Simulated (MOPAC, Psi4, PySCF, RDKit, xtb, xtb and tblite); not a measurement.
Torsional profile of C8H7NO, SMILES c1c(-c2occc2)[nH]cc1, singlet. Scanned: dihedral N3–C4–C5–O9; all other coordinates were relaxed at GFN2-xTB. Points at φ and −φ are mirror images.

Geometry of the scan point at 90° (Å):
```
17

C     -2.7862    -0.7781    -0.1472
C     -2.7597     0.4307     0.4922
N     -1.4676     0.8345     0.5828
C     -0.6554    -0.1026     0.0097
C      0.7923     0.0670    -0.0592
C      1.5818     0.6329    -1.0198
C      2.9161     0.5053    -0.5647
C      2.8402    -0.1275     0.6362
O      1.5648    -0.3962     0.9533
C     -1.4555    -1.1181    -0.4544
H     -3.6576    -1.3597    -0.3735
H     -3.5603     1.0265     0.8841
H     -1.1467     1.6864     1.0121
H      1.2493     1.0789    -1.9348
H      3.8024     0.8382    -1.0648
H      3.5937    -0.4312     1.3357
H     -1.1202    -2.0033    -0.9567
```

Methods: GFN2-xTB (xtb and tblite); MMFF94 // GFN2-xTB (RDKit); PBE/def2-SVP // GFN2-xTB (Psi4); PBE-D3(BJ)/def2-SVP // GFN2-xTB (Psi4); UFF // GFN2-xTB (RDKit); PM6, restricted, heats of formation // GFN2-xTB (MOPAC); PM7, restricted, heats of formation // GFN2-xTB (MOPAC); GFN1-xTB // GFN2-xTB (xtb); RKS-B3LYP/6-31G* = restricted B3LYP/6-31G*, spherical d, density fitting // GFN2-xTB run with PySCF; RMP2/3-21G = PySCF with restricted MP2 (frozen core)/3-21G // GFN2-xTB; RKS-B3LYP/3-21G = restricted B3LYP/3-21G, density fitting // GFN2-xTB (PySCF); RHF/6-31G* = restricted Hartree-Fock/6-31G*, spherical d, density fitting // GFN2-xTB in PySCF.

Least-squares fit of E(φ) = a0 + Σ (a_n cos nφ + b_n sin nφ), n = 1 to 4, to the 24 scan points, in kJ/mol above the lowest point of each profile (levels whose profile four harmonics don't fit are not listed):

```
method                  a0     a1    b1      a2    b2     a3    b3    a4    b4  rms of fit
-------------------  -----  -----  ----  ------  ----  -----  ----  ----  ----  ----------
GFN2-xTB             13.30  -2.10  0.00  -11.74  0.00  -0.13  0.00  0.76  0.00        0.05
MMFF94               18.00  -6.20  0.00  -12.53  0.00  -0.09  0.00  1.00  0.00        0.11
PBE/def2-SVP         11.95  -2.20  0.00  -10.37  0.00  -0.18  0.00  1.00  0.00        0.13
PBE-D3(BJ)/def2-SVP  12.18  -2.21  0.00  -10.64  0.00  -0.18  0.00  1.05  0.00        0.14
UFF                  17.44   1.64  0.00  -16.74  0.00   1.19  0.00  2.15  0.00        0.34
PM6                   5.91  -2.52  0.00   -3.45  0.00  -0.07  0.00  0.06  0.00        0.07
PM7                   6.95  -2.60  0.00   -4.48  0.00  -0.08  0.00  0.09  0.00        0.09
GFN1-xTB             15.93  -2.96  0.00  -13.50  0.00   0.00  0.00  0.62  0.00        0.06
RKS-B3LYP/6-31G*     10.93  -2.67  0.00   -8.96  0.00  -0.15  0.00  0.98  0.00        0.10
RMP2/3-21G            9.19  -3.71  0.00   -5.68  0.00  -0.14  0.00  0.36  0.00        0.03
RKS-B3LYP/3-21G      15.03  -3.27  0.00  -12.07  0.00  -0.01  0.00  0.48  0.00        0.12
RHF/6-31G*            8.92  -3.11  0.00   -6.69  0.00   0.19  0.00  0.75  0.00        0.04
```
